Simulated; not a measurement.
Pulling on the O3–H4 bond in BeH2O (SMILES [BeH][OH]) (multiplicity 1 held, fragments rigid). Energies count from the point at 0.952 Å.
Geometry at that point (charge 0, multiplicity 1):
```xyz
4

Be    -0.7841    -0.3530     0.0298
H     -1.9953    -0.8949     0.0798
O      0.5111     0.1852    -0.0736
H      1.0425     0.8250     0.3897
```

Restricted levels (R-, RO-) in cc, def2 and unpolarised 6-31G sets keep to the state of the molecule at rest. Active spaces are followed from a long bond inwards. Levels need not reach the same state.

Frozen-core correlation.

Codes used: the program with Gaussian orbitals. Each number belongs to the level named beside it.

R-PBE/aug-cc-pVTZ gives 160.23 kcal/mol for the energy at R = 3.046 Å.

Task: How do the other levels lie against it? Give each less PBE: R-r2SCAN/aug-cc-pVTZ, R-B3LYP/aug-cc-pVTZ, R-wB97X-V/aug-cc-pVTZ, R-MP2/aug-cc-pVTZ, R-CCSD(T)/aug-cc-pVTZ, SC-NEVPT2 on CASSCF(4,3)/aug-cc-pVTZ, FIC-MRCISD+Q on CASSCF(4,3)/aug-cc-pVTZ.

Result: R-r2SCAN/aug-cc-pVTZ 11.47; R-B3LYP/aug-cc-pVTZ 13.57; R-wB97X-V/aug-cc-pVTZ 36.33; R-MP2/aug-cc-pVTZ -5.29; R-CCSD(T)/aug-cc-pVTZ -38.77; SC-NEVPT2 on CASSCF(4,3)/aug-cc-pVTZ -26.41; FIC-MRCISD+Q on CASSCF(4,3)/aug-cc-pVTZ -30.17 kcal/mol. 3 of 7 lie above PBE; the widest gap is to R-CCSD(T)/aug-cc-pVTZ. With the bond this far stretched, restricted coupled cluster ends too high or turns over (here it lies below both multireference levels), so its value reflects a failure of the method and is not the bond's true energy.

Doubts at one or more of the structures used: a restricted determinant that unrestricted orbitals would lower (R-PBE/aug-cc-pVTZ, R-r2SCAN/aug-cc-pVTZ, R-B3LYP/aug-cc-pVTZ, R-wB97X-V/aug-cc-pVTZ, R-MP2/aug-cc-pVTZ, R-CCSD(T)/aug-cc-pVTZ); other coupled-cluster roots lie near (R-CCSD(T)/aug-cc-pVTZ); T1 above 0.05 (R-CCSD(T)/aug-cc-pVTZ); active orbitals that take no part (SC-NEVPT2 on CASSCF(4,3)/aug-cc-pVTZ, FIC-MRCISD+Q on CASSCF(4,3)/aug-cc-pVTZ).
